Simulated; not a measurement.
Species: Ba III. Configuration: [Xe].

All-electron calculation, scalar-relativistic Kohn-Sham, OLYP, spin-polarised, spherical densities, finite nucleus; Fermi nuclear charge, rms radius 4.8378 fm. Program: a radial shooting solver on a logarithmic mesh with Libxc functionals.

Energy parts (hartree):
| part | energy |
|---|---|
| total | -8137.7296 |
| kinetic | 8590.0017 |
| electron-nucleus | -19664.2740 |
| Hartree | 3136.9177 |
| exchange-correlation | -200.3750 |

Orbitals (lengths in bohr, moments of r in powers of bohr; <r^-3> diverges for s and p1/2):
orbital  occ.  eigenvalue (hartree)      <r^4>  <r^-3>      <r^2>
1s          2             -1369.502  2.075e-06       -  0.0008887
2s          2             -217.0356  0.0003466       -    0.01421
2p          6             -194.7090  0.0002523    7024    0.01129
3s          2             -46.21141    0.01436       -    0.09733
3p          6             -39.05202    0.01501    1383    0.09735
3d         10             -28.66404    0.01267   190.4    0.08370
4s          2              -9.44482     0.3814       -     0.5115
4p          6              -7.13307     0.5063   289.4     0.5807
4d         10              -3.77559     0.9022   32.07     0.7403
5s          2              -1.69237      13.02       -      2.978
5p          6              -1.13687      24.85   39.97      4.033

The highest occupied level is 5p at -30.936 eV. For comparison, the ionisation energy in NIST's Atomic Spectra Database is 35.844 eV (measured). In exact Kohn-Sham theory the highest level is minus the ionisation energy, but local and semilocal functionals leave it too shallow, through self-interaction and a potential that decays too fast; potentials with the right tail come closer. The density falls to 0.001 e/bohr^3 at r = 3.74 bohr. The electron density at the nucleus is 3.343e+05 e/bohr^3 (large components only). Summed over all electrons, <r^2> = 43.78 bohr^2, which gives a Langevin (diamagnetic) susceptibility term of -34.7 x 10^-6 cm^3/mol.

Run time: the run behind this took 0.19 s of wall time on one thread (processor not recorded).
